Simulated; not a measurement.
Results of a calculation; reference values are marked as such.
Mean orbital radii <r> (bohr) of the radium ion Ra+, [Rn] 7s1, at several levels of relativity; Dirac values are averaged over j with weights 2j + 1. Spin-unpolarised spherical Kohn-Sham, PBEsol, point nucleus unless stated (finite: rms radius 5.7211 fm), a radial shooting solver on a logarithmic mesh with Libxc functionals. A level marked "c x" has the speed of light scaled by that factor.

shell  non-rel.  scalar-rel., finite nucleus  Dirac, c x 1.5  Dirac, c x 2  change of magnitude, last against first (%)
3p       0.1711                       0.1611          0.1662        0.1684                                        -1.58
3d       0.1485                       0.1463          0.1475        0.1479                                        -0.41
4s       0.3882                       0.3441          0.3696        0.3779                                        -2.64
4p       0.3887                       0.3688          0.3793        0.3835                                        -1.34
4d       0.3875                       0.3843          0.3860        0.3866                                        -0.22
4f       0.3806                       0.3877          0.3837        0.3823                                        +0.44
5s       0.8206                       0.7317          0.7839        0.8004                                        -2.47
5p       0.8626                       0.8255          0.8453        0.8530                                        -1.11
5d       0.9849                       0.9958          0.9896        0.9873                                        +0.25
6s        1.876                        1.672           1.794         1.831                                        -2.39
6p        2.133                        2.081           2.107         2.119                                        -0.66
7s        4.721                        4.278           4.548         4.627                                        -1.99

Run times: 4 timed runs behind this took 0.14 to 0.25 s of wall time each, on one thread of Intel Xeon Platinum 8488C. The hosts were shared, so the times are rough.
